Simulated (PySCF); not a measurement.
An unknown is described by computed data only.

Formula: C8H22InN.

| Item | Value |
| --- | --- |
| 1H NMR | chemical shifts (computed TMS as zero) by class: 2.33 (6 H), 1.22 (9 H), 0.90 (1 H), 0.34 (6 H) ppm [GIAO PBE0/pcSseg-1 (def2-TZVP on In)] |
| Polarisability | 150.9 au [B3LYP/def2-SVPD] |
| Triplet | lowest triplet excitation (Tamm–Dancoff): 4.60 eV [TDA B3LYP/def2-SVPD] |
| Rotational structure | rotational constants A, B, C: 0.836, 0.674, 0.626 GHz [PBE0-D3(BJ)/def2-SVP] |
| 13C NMR | chemical shifts (computed TMS as zero) by class: 37.8 (2 C), 14.9 (3 C), 1.4 (3 C) ppm [GIAO PBE0/pcSseg-1 (def2-TZVP on In)] |
| UV, first state | lowest singlet excitation: 4.76 eV (260 nm, f = 0.016) [TDDFT B3LYP/def2-SVPD] |
| Dipole | 3.73 D [B3LYP/def2-SVPD] |
| NMR, other nuclei | isotropic shieldings of nuclei other than C and H, by class: 228 (1 N) ppm [GIAO PBE0/pcSseg-1 (def2-TZVP on In)] |
| UV, strongest line | among the 10 lowest singlet transitions: S2 at 4.87 eV (254 nm, f = 0.024) [TDDFT B3LYP/def2-SVPD] |

The electronic properties come from PySCF, for the isolated species, density fitting. Levels stand in brackets. NMR shifts are as computed; neighbouring signals can stand in another order in a measured spectrum. Isolated species at its PBE0-D3(BJ)/def2-SVP geometry (one conformer only). Atoms past krypton carry effective core potentials; spin–orbit coupling is left out. NMR classes are plain means over equivalent atoms (diastereotopic ones count apart unless rotation or inversion swaps them), as if these changed places fast.

Problem. Give a SMILES that accounts for the data.

Solution. 8 carbons fall into 3 classes; from least to most shielded: carbon bonded to N and 3 H (37.8 ppm, 2 C), carbon bonded to C and 3 H (14.9 ppm, 3 C), carbon bonded to C, In and 2 H (1.4 ppm, 3 C, up to 5.4 ppm apart in this geometry). Hydrogen classes from least to most shielded: 6 H on 2 like atoms (carbon bonded to N and 3 H) (2.33 ppm, a mean of values up to 0.7 ppm apart in this geometry), 9 H on 3 like atoms (carbon bonded to C and 3 H) (1.22 ppm, a mean of values up to 1.1 ppm apart in this geometry), 1 H on a nitrogen bonded to 2 C, In and H (0.90 ppm), 6 H on 3 like atoms (carbon bonded to C, In and 2 H) (0.34 ppm). The other shieldings belong to: 228 ppm, nitrogen bonded to 2 C, In and H. The optimised geometry has point group C1 and is an asymmetric top. Structure: In(NHMe2)Et3, `C[CH2][In]([CH2]C)([CH2]C)<-[NH](C)C`. The assignments are read from this structure; whether some other isomer fits the data as well wasn't checked. NMR values of atoms bound to In lack the spin–orbit term that these neighbours bring.

Wall times with 32 atoms in the input: PBE0/pcSseg-1 In:def2-TZVP NMR shielding, 3.9 min; TDDFT B3LYP/def2-SVPD, 6.2 min; PBE0-D3(BJ)/def2-SVP geometry optimisation, 31 min. They ran on 2 threads of Intel Xeon at 2.5 GHz. The times give a sense of scale, and aren't a controlled comparison. The hosts were shared with other jobs.
